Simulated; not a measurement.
**Reading a saddle point**

A first-order saddle point of C₂H₇BClN, singlet, PBE0-D4/def2-TZVP, with one imaginary mode of 972i cm⁻¹:

```json
{"atom": "B1", "x (Å)": "0.6469", "y (Å)": "-0.1218", "z (Å)": "-0.0767"}
{"atom": "C2", "x (Å)": "0.8943", "y (Å)": "1.6616", "z (Å)": "-0.3888"}
{"atom": "N3", "x (Å)": "-0.6338", "y (Å)": "-0.3662", "z (Å)": "0.1504"}
{"atom": "C4", "x (Å)": "-1.3594", "y (Å)": "-1.5636", "z (Å)": "0.4423"}
{"atom": "H5", "x (Å)": "-0.1627", "y (Å)": "1.0220", "z (Å)": "-0.1325"}
{"atom": "Cl6", "x (Å)": "2.2007", "y (Å)": "-0.9580", "z (Å)": "-0.1778"}
{"atom": "H7", "x (Å)": "1.6119", "y (Å)": "1.8863", "z (Å)": "0.3964"}
{"atom": "H8", "x (Å)": "0.1752", "y (Å)": "2.4947", "z (Å)": "-0.4124"}
{"atom": "H9", "x (Å)": "1.3504", "y (Å)": "1.6105", "z (Å)": "-1.3745"}
{"atom": "H10", "x (Å)": "-0.7202", "y (Å)": "-2.4550", "z (Å)": "0.4701"}
{"atom": "H11", "x (Å)": "-2.1398", "y (Å)": "-1.7311", "z (Å)": "-0.3070"}
{"atom": "H12", "x (Å)": "-1.8634", "y (Å)": "-1.4794", "z (Å)": "1.4105"}
```

Program: an electronic-structure code. Basis: def2-TZVPP and def2-QZVPP. Cores are frozen in the correlated methods. Extrapolation: Hartree–Fock as exp(−7.88 √X), correlation as X^−2.97.

(1) Which contacts change along the imaginary mode, and what lies on either side? (Judge from chemistry; the calculation decides.)

(2) Which side is lower, and how far does the saddle lie above each? (Judge from chemistry; the value comes from the calculation.)

T1 diagnostic: at most 0.013.

Results:

(1) Computed: The step is C₂H₇BClN ([CH3][NH][B]([CH3])[Cl]) → CH₃BClN ([CH3][N][B][Cl]) + CH₄, with the molecules in contact on both sides. Shortening one way: C2–H5; lengthening the same way: B1–C2, N3–H5.
```json
{"pair": "C2–H5", "one side (Å)": "2.72", "saddle (Å)": "1.26", "other side (Å)": "1.09"}
{"pair": "B1–C2", "one side (Å)": "1.57", "saddle (Å)": "1.83", "other side (Å)": "3.68"}
{"pair": "N3–H5", "one side (Å)": "1.01", "saddle (Å)": "1.49", "other side (Å)": "3.04"}
```

(2) By the calculation: The side with B1–C2, N3–H5 short is lower by 38.97 kcal/mol; the saddle lies 83.91 kcal/mol above it and 44.94 kcal/mol above the other (CCSD(T) at an estimated basis limit (MP2 extrapolated from triple and quadruple zeta, plus CCSD(T) − MP2 in triple zeta); electronic energies).

Labels in which every atom is bracketed show which atoms are joined, not bond orders.

For scale, one of the runs: CCSD(T)/def2-TZVPP, 264 basis functions, launched by `dft run in.yaml --threads 8 --pin off --events-out ev --progress --plain --max-ram 19148MiB`. Hardware: 8 CPU threads of an Intel Xeon Platinum 8488C, shared host. Wall time 45 s; peak host memory 6.6 GiB.
